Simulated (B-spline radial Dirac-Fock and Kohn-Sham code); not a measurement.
## Dipole and non-dipole photoemission parameters of Am 5s

System: the free americium atom, configuration 1s2 2s2 2p6 3s2 3p6 3d10 4s2 4p6 4d10 4f14 5s2 5p6 5d10 5f7 6s2 6p6 7s2; threshold 365.0 eV (tabulated edge). Method: Dirac-Hartree-Slater photoionisation with a Latter tail; cross sections with all multipoles, angular parameters from the dipole term and its interference with E2. Computed with a radial atomic solver.

| hν (eV) | σ (kb) | β | γ |
| --- | --- | --- | --- |
| 474 | 39.2 | 0.641 | 0.168 |
| 484 | 38.5 | 0.679 | 0.189 |
| 646 | 29.2 | 1.056 | 0.421 |
| 800 | ? | ? | ? |
| 893 | 20.7 | 1.316 | 0.589 |
| 1300 | 12.8 | 1.494 | 0.698 |
| 1620 | 9.28 | 1.556 | 0.707 |
| 1640 | 9.11 | 1.559 | 0.707 |
| 2000 | 6.84 | 1.609 | 0.691 |
| 3140 | 3.43 | 1.694 | 0.586 |
| 4000 | 2.31 | 1.726 | 0.478 |
| 5414.7 | 1.40 | 1.760 | 0.312 |
| 5710 | 1.28 | 1.765 | 0.280 |
| 6000 | 1.17 | 1.770 | 0.250 |
| 6820 | 0.939 | 1.781 | 0.169 |
| 9020 | 0.570 | 1.802 | -0.002 |
| 11000 | 0.397 | 1.814 | -0.104 |
| 12000 | 0.338 | 1.819 | -0.141 |
| 12600 | 0.308 | 1.821 | -0.159 |

Question: Give the values at 800 eV.

Answer: σ = 23.4 kb, β = 1.241, γ = 0.541.
